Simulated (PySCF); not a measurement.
Structure problem from calculated spectra and properties.

Formula: C2H7ClSi.

- XPS: Si2p3/2 107.0, Cl2p3/2 205.7, C1s 290.8, C1s 292.5, Si1s 1846.7, Cl1s 2828.3 eV [ΔSCF SCAN, pcX-2 on the ionised atom, pcseg-1 elsewhere, spin-free X2C, 2p3/2 from a spin–orbit splitting computed afterwards within the 2p shell]
- Dipole: 1.70 D [wB97X-D/def2-SVPD]
- Rotational structure: rotational constants A, B, C: 22.484, 1.432, 1.392 GHz [PBE0-D3(BJ)/def2-SVP]
- Valence photoelectron: vertical ionisation energy: 10.80 eV [ΔSCF wB97X-D/def2-SVPD]
- NMR, other nuclei: isotropic shieldings of nuclei other than C and H, by class: 443 (1 Si), 864 (1 Cl) ppm [GIAO HF/pcSseg-2]
- 13C NMR: chemical shifts (computed TMS as zero) by class: 44.1 (1 C), 15.5 (1 C) ppm [GIAO HF/pcSseg-2]
- Triplet: lowest triplet excitation (Tamm–Dancoff): 6.66 eV [TDA wB97X-D/def2-SVPD]

The electronic properties come from PySCF, for the isolated species, density fitting. Levels stand in brackets. One conformer (not necessarily the lowest) at the PBE0-D3(BJ)/def2-SVP geometry, without solvent, vibrations or thermal averaging. Each NMR value is the plain mean over a class of atoms that symmetry, rotation or inversion makes alike.

Question: Give a SMILES that accounts for the data.

Answer: Numbering: `[SiH3:1][CH2:2][CH2:3][Cl:4]`. Its formula, C2H7ClSi, gives 0 degrees of unsaturation, so no ring and no π bond. 2 carbons fall into 2 classes; from least to most shielded: sp3 C–Cl carbon [C3] (44.1 ppm), sp3 carbon bound to silicon [C2] (15.5 ppm). The other shieldings belong to: 443 ppm, SiH3 silicon [Si1]; 864 ppm, alkyl chlorine [Cl4]. The core levels belong to: Si2p3/2 107.0 eV, SiH3 silicon [Si1]; Cl2p3/2 205.7 eV, alkyl chlorine [Cl4]; C1s 290.8 eV, sp3 carbon bound to silicon [C2]; C1s 292.5 eV, sp3 C–Cl carbon [C3]; Si1s 1846.7 eV, SiH3 silicon [Si1]; Cl1s 2828.3 eV, alkyl chlorine [Cl4]. The first electron is taken from the HOMO, whose largest Löwdin shares are 0.69 on the alkyl chlorine, 0.13 on the sp3 carbon bound to silicon, 0.07 on the sp3 C–Cl carbon and 0.06 on the SiH3 silicon. The optimised geometry has point group Cs and is an asymmetric top. Structure: `[SiH3]CCCl`. Computed isomers that give other values at the same levels: `CC[SiH2]Cl` (core binding energies: Si2p3/2 107.6, Cl2p3/2 205.8, C1s 290.6, C1s 291.1, Si1s 1847.4, Cl1s 2828.4 eV); `C[SiH](C)Cl` (core binding energies: Si2p3/2 107.4, Cl2p3/2 205.6, C1s 290.5 (×2), Si1s 1847.2, Cl1s 2828.2 eV). The assignments are read from this structure; whether some other isomer fits the data as well wasn't checked.

Conformer computed: `[SiH3:1][CH2:2][CH2:3][Cl:4]`: Si1–C2–C3–Cl4 180°.

Time and hardware: 6 timed runs behind this (inputs of 11 atoms) took 12 to 65 s of wall time each (median 32 s), on one thread of Intel Xeon Platinum 8375C (where recorded). For example: PBE0-D3(BJ)/def2-SVP geometry optimisation, 12 s; HF/pcSseg-2 NMR shielding, 14 s; TDDFT wB97X-D/def2-SVPD, 65 s. Each time covers all that its run computed. Some hosts were shared, so the times are rough.
